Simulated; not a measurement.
Species: C₄H₁₄InN₃, SMILES `C[N](C)[In]([NH2])[N](C)C` (charge 0, multiplicity 1).

### Question
Give a relaxed geometry from PBE0-D3(BJ)/def2-SVP.

### Answer
Several could match; the one computed here: the end point of this relaxation, one of several conformers (outside a Z-matrix the atoms follow the SMILES, hydrogens last).
Z-matrix (Å, degrees):
```
In
N 1 2.0306
C 2 1.4341 1 125.21
H 3 1.1006 2 111.55 1 4.96
H 3 1.1112 4 107.15 2 -123.10
H 3 1.1116 4 106.87 5 -113.65
C 2 1.4357 3 113.69 4 178.51
H 7 1.1016 2 111.26 3 179.29
H 7 1.1109 8 106.87 2 122.43
H 7 1.1119 8 107.37 9 113.79
N 1 2.0310 2 121.84 3 -21.67
C 11 1.4346 1 124.36 2 -7.37
H 12 1.1006 11 111.47 1 -8.91
H 12 1.1107 13 106.73 11 122.14
H 12 1.1119 13 107.32 14 113.71
C 11 1.4348 12 113.61 13 176.63
H 16 1.1019 11 111.37 12 -179.39
H 16 1.1108 17 106.97 11 -122.70
H 16 1.1118 17 106.94 18 -113.70
N 1 2.0416 2 116.94 3 166.98
H 20 1.0170 1 115.46 2 -172.63
H 20 1.0174 21 107.70 1 -129.70
```
